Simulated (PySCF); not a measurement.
B(NMe3)F3, C3H9BF3N.
SMILES: `CN(C)(C)->B(F)(F)F`

Method: PySCF, TDDFT CAM-B3LYP/def2-SVPD, vertical, gas phase, core orbitals frozen in the response. Isolated species at its PBE0-D3(BJ)/def2-SVP geometry, gas phase.

Q: List the vertical singlet excitations with oscillator strengths and describe the spectrum.

A: 

| state | λ (nm) | E (eV) | f | symmetry | main configurations (H = HOMO, L = LUMO) |
| --- | --- | --- | --- | --- | --- |
| S1 | 136.3 | 9.09 | 0.054 | A1 | H→L (95%) |
| S2 | 122.9 | 10.09 | 0.0000 | – | H-1→L (74%), H-1→L+3 (16%) |
| S3 | 122.5 | 10.12 | 0.0055 | E | H→L+1/L+2 (≥90%) |
| S4 | 122.5 | 10.12 | 0.0055 | E | H→L+1/L+2 (≥90%) |
| S5 | 120.6 | 10.28 | 0.174 | A1 | H→L+3 (85%), H→L+4 (10%) |
| S6 | 119.3 | 10.39 | 0.012 | E | H-3/H-2→L (≥72%) |
| S7 | 119.3 | 10.39 | 0.012 | E | H-3/H-2→L (≥72%) |
| S8 | 118.9 | 10.43 | 0.056 | A1 | H→L+4 (75%), H→L+7 (10%) |
| S9 | 116.2 | 10.67 | 0.0000 | – | H-4→L (68%), H-1→L+3 (18%) |

Triplets (Tamm–Dancoff): T1 8.87 eV, H→L (88%); T2 9.91 eV, H→L+1/L+2 (≥69%); T3 9.92 eV, H→L+1/L+2 (≥69%).

The lowest singlet comes at 136 nm (877 kJ/mol) in the vacuum ultraviolet; it is of moderate strength; its leading configuration is HOMO→LUMO (95%). The most intense listed level is S5 at 10.28 eV (121 nm, f = 0.174), 1.19 eV above S1. S3/S4 and S6/S7 lie within about 0.01 eV of each other in each set; the point group C3v has degenerate representations, and within a degenerate level the listed configurations can mix freely. Löwdin shares by element: HOMO nitrogen 34%, fluorine 18% or more, boron 9% (atoms not listed hold the other 39%); LUMO carbon 36%, hydrogen 10% or more (atoms not listed hold the other 54%). Orbital energies (eV): HOMO-3 -12.22, HOMO-2 -12.22, HOMO-1 -11.77, HOMO -10.96, LUMO 0.92, LUMO+1 1.86, LUMO+2 1.86. The listed states span 1.58 eV, and the widest gap between neighbours is 1.00 eV (S1 to S2). Weighted by f, the mean energy of these states is 10.11 eV. No computed singlet lies in the visible range (380 to 750 nm); the lowest, at 136 nm, stands 5.83 eV above its violet end (3.26 eV). Symmetry labels in C3v follow from the direction of the transition dipole and are given only for states with f of 0.002 or more. Orbitals of the list HOMO-3 to LUMO+2 that lie within 0.01 eV of each other are written together with a slash and their weights summed (≥ marks a lower bound); for degenerate orbitals outside that list single weights are arbitrary. The window holds the lowest 10 singlets. The highest level found (10.83 eV, f 0.052 so far) is left out, since the window may have cut off a degenerate partner.


Timing: the TDDFT CAM-B3LYP/def2-SVPD run behind this (17 atoms in its input) took 2.1 min of wall time on one thread of Arm Neoverse V2, with a peak memory of 1.1 GiB. The host was shared with other jobs.
